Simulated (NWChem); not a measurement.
|  | SMILES | formula | geometry optimised at |
|---|---|---|---|
| A | CO[Si]Cl | CH3ClOSi, singlet | PBE0/def2-SVP |
| B | [SiH2]([SiH2]N)F | Si2NH6F | PBE-D3(BJ)/def2-SVP |
| C | O=C([SiH3])[SiH2]F | CH5FOSi2 | PBE0/def2-SVP |
| D | [CH3][Sn][Br] | CH3BrSn, singlet | PBE0/def2-SVP |

Rank by dipole moment, lowest first, as NWChem gives it at B3LYP/def2-SVP; def2 core potentials past Kr. Flexible species stand in one conformer each, which need not be the lowest.

C (0.56 D), B (1.28 D), A (1.61 D), D (2.77 D)
